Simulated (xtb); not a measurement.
C3H5, charge +1, singlet, from a rough starting geometry (a state made from the parent by changing its charge); GFN2-xTB (xtb 6.7.1).

The xtb input:
```
$ xtb mol.xyz --gfn 2 --chrg 1 --opt vtight --json

# file mol.xyz
8

C      1.46102521    -0.11972374     0.26025648
C      0.17177198     0.03916324     0.02261661
C     -1.17083872     0.06134977    -0.25011600
H      1.92434552    -1.06161177     0.47063420
H      2.17812217     0.74530496     0.19984318
H     -1.38044312     1.08666733    -0.22578631
H     -1.47777569    -0.42320936    -1.08949388
H     -1.78277038    -0.35990102     0.64584568
```

**Question.** Predict the main parts of the log of this xtb run.

**Answer.** 
```
   ID    Z sym.   atoms
    1    6 C      1-3
    2    1 H      4-8

           -------------------------------------------------
          |                Calculation Setup                |
           -------------------------------------------------

           -------------------------------------------------
          |                 G F N 2 - x T B                 |
           -------------------------------------------------

          ...................................................
          :                      SETUP                      :
          :.................................................:
          :  # basis functions                  17          :
          :  # atomic orbitals                  17          :
          :  # shells                           11          :
          :  # electrons                        16          :
          :  max. iterations                   250          :
          :  Hamiltonian                  GFN2-xTB          :
          :  restarted?                      false          :
          :  GBSA solvation                  false          :
          :  PC potential                    false          :
          :  electronic temp.          300.0000000     K    :
          :  accuracy                    1.0000000          :
          :  -> integral cutoff          0.2500000E+02      :
          :  -> integral neglect         0.1000000E-07      :
          :  -> SCF convergence          0.1000000E-05 Eh   :
          :  -> wf. convergence          0.1000000E-03 e    :
          :  Broyden damping             0.4000000          :
          :  net charge                          1          :
          :  unpaired electrons                  0          :
          ...................................................

 iter      E             dE          RMSdq      gap      omega  full diag
   1     -8.5201705 -0.852017E+01  0.705E+00    3.57       0.0  T
   2     -8.4994029  0.207676E-01  0.483E+00    2.47       1.0  T
   3     -8.5292483 -0.298454E-01  0.368E+00    3.46       1.0  T
   4     -8.5929293 -0.636810E-01  0.501E-01    2.82       1.0  T
   5     -8.5934249 -0.495633E-03  0.119E-01    2.81       1.0  T
   6     -8.5934324 -0.754137E-05  0.509E-02    2.82       1.0  T
   7     -8.5934480 -0.155226E-04  0.139E-02    2.82       2.5  T
   8     -8.5934481 -0.137957E-06  0.341E-03    2.82      10.4  T
   9     -8.5934481 -0.512913E-07  0.148E-03    2.82      23.9  T
[...]
 * total energy  :    -8.4217120 Eh     change       -0.1366723E-01 Eh
 * total energy  :    -8.4143642 Eh     change        0.7347772E-02 Eh
 * total energy  :    -8.4235815 Eh     change       -0.9217277E-02 Eh
 * total energy  :    -8.4238893 Eh     change       -0.3077946E-03 Eh
 * total energy  :    -8.4242054 Eh     change       -0.3161514E-03 Eh
 * total energy  :    -8.4242483 Eh     change       -0.4286632E-04 Eh
 * total energy  :    -8.4242700 Eh     change       -0.2165973E-04 Eh
 * total energy  :    -8.4242751 Eh     change       -0.5167014E-05 Eh
 * total energy  :    -8.4242763 Eh     change       -0.1155114E-05 Eh
 * total energy  :    -8.4242767 Eh     change       -0.3946113E-06 Eh
 * total energy  :    -8.4242769 Eh     change       -0.2194910E-06 Eh
 * total energy  :    -8.4242770 Eh     change       -0.6069455E-07 Eh
   *** GEOMETRY OPTIMIZATION CONVERGED AFTER 13 ITERATIONS ***
         :: total energy              -8.424276968775 Eh    ::
[...]

     #   Z          covCN         q      C6AA      α(0)
     1   6 C        2.831    -0.081    30.015     8.978
     2   6 C        1.961     0.145    27.547     8.476
     3   6 C        3.751    -0.129    23.038     6.845
     4   1 H        0.925     0.241     0.913     1.495
     5   1 H        0.925     0.237     0.930     1.508
     6   1 H        0.923     0.224     0.985     1.552
     7   1 H        0.924     0.174     1.243     1.743
     8   1 H        0.924     0.190     1.153     1.679

 Mol. C6AA /au·bohr⁶  :        424.529872
 Mol. C8AA /au·bohr⁸  :      10224.776775
 Mol. α(0) /au        :         32.275927

Wiberg/Mayer (AO) data.
largest (>0.10) Wiberg bond orders for each atom

 ---------------------------------------------------------------------------
     #   Z sym  total        # sym  WBO       # sym  WBO       # sym  WBO
 ---------------------------------------------------------------------------
     1   6 C    3.984 --     2 C    2.223     5 H    0.810     4 H    0.802
     2   6 C    3.834 --     1 C    2.223     3 C    1.315
     3   6 C    3.974 --     2 C    1.315     7 H    0.902     8 H    0.868
                             6 H    0.797
     4   1 H    0.942 --     1 C    0.802
     5   1 H    0.944 --     1 C    0.810
     6   1 H    0.950 --     3 C    0.797
     7   1 H    0.970 --     3 C    0.902
     8   1 H    0.964 --     3 C    0.868
 ---------------------------------------------------------------------------

Topologies differ in total number of bonds
Writing topology from bond orders to xtbtopo.mol

molecular dipole:
                 x           y           z       tot (Debye)
 q only:        0.253       0.065       0.091
   full:        0.299       0.089       0.107       0.838
molecular quadrupole (traceless):
                xx          xy          yy          xz          yz          zz
 q only:        9.010      -1.342      -3.610       2.275      -0.561      -5.400
  q+dip:       10.625      -1.522      -3.750       2.746      -0.835      -6.875
   full:        9.002      -1.385      -2.988       2.322      -0.783      -6.014

optimized geometry written to: xtbopt.xyz

           -------------------------------------------------
          | TOTAL ENERGY               -8.424276968775 Eh   |
          | GRADIENT NORM               0.000113899090 Eh/α |
          | HOMO-LUMO GAP               3.150574993259 eV   |
           -------------------------------------------------

normal termination of xtb
```
